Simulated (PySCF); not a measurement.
Level of theory: PBE0/[Cf Stuttgart RSC 1997 with ECP60, H def2-TZVP], scalar-relativistic core potentials, density fitting, no spin–orbit coupling, PySCF. Open shells, if any, are unrestricted.

**Question.** What spin state, shape and geometry does isolated CfH₂ take (every ligand bound to Cf)?

**Answer.** Formally Cf is in oxidation state +2, with 10 electrons left for the f, d and s shells; the Mulliken f population is 9.90 and the spin on Cf 4.04. The lowest minimum found is a quintet of C2v symmetry with Cf–H 2.035 Å (×2); H–Cf–H 107.9°. Its harmonic wavenumbers are 531, 1312, 1318 cm⁻¹ and its dipole moment is 5.50 D.

The spin densities have lower symmetry than the nuclear frame, so modes carry no symmetry labels. This need not be the most stable arrangement of these atoms. With open d or f shells other occupations or spin states may lie lower. The pruned grid is coarse for the open f shell: energies are uncertain by about 2 kJ/mol and soft modes are noisy. No spin–orbit coupling is included, which matters more the heavier the element.

Timing: the PySCF run behind this (3 atoms in its input) took 2.2 min of wall time on 4 threads (processor not recorded).
